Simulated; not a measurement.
Reaction (formal exchange of groups at a Ga–H bond): `[SiH3][O][GaH][SH]` + `OC(O)=CF` → `[OH][Ga]([SH])[O][SiH3]` + `O/C=C\F`

Isolated molecules relaxed with PBE0-D4/def2-TZVP; ΔE leaves out vibrations. CBS: MP2 limit from def2 TZ/QZ plus the TZ coupled-cluster correction, frozen cores. Functionals use def2-TZVPP. For Ga outer-core shells are correlated without core-valence functions, which leaves a few kJ/mol of doubt a bond. Scalar relativity is left out up to krypton. One conformer a species, not always the lowest.

```csv
level,ΔE (kJ/mol)
revPBE-D4,-94.9
r2SCAN-D4,-99.9
r2SCAN0-D4,-99.0
BHLYP-D4,-102.3
```

Task: What does CCSD(T)/CBS give? (Estimate.)

Result: The calculation gave: -113.7 kJ/mol. The listed levels differ from it by 18.8, 13.8, 14.7, 11.4 kJ/mol.

Largest T1 diagnostic among the species: 0.014.

Leaving LDA and LC-ωPBE aside and taking each functional with its dispersion term where it has one, the values, not all of them listed here, spread over 17.4 kJ/mol, from B2PLYP to B97M-V. LDA lies +18.1 kJ/mol from PBE without D4. In def2-TZVPP, CCSD(T) changes the Hartree–Fock value by −6.1 kJ/mol (the triples alone add −0.2 kJ/mol) and MP2 changes it by −12.9 kJ/mol. At CCSD(T), def2-SVP lies +15.1 kJ/mol from the extrapolated value and def2-TZVPP +1.1 kJ/mol.

CCSD(T)/CBS has its own doubt, a few kJ/mol and more with outer-core shells, so smaller differences from it don't rank the levels.

Wall times of runs on species here (7 to 10 atoms): revPBE-D4/def2-TZVPP single point (4 runs), 1.1 to 2.7 s each on 2 to 4 threads; PBE0-D4/def2-TZVP vibrational analysis (4 runs), 61 s to 3 min each on 2 to 4 threads, plus one NVIDIA H100 GPU for one of the runs. They ran on various AMD EPYC, Arm Neoverse and Intel Xeon processors. The hosts and some GPUs were shared, and the program was a development build.
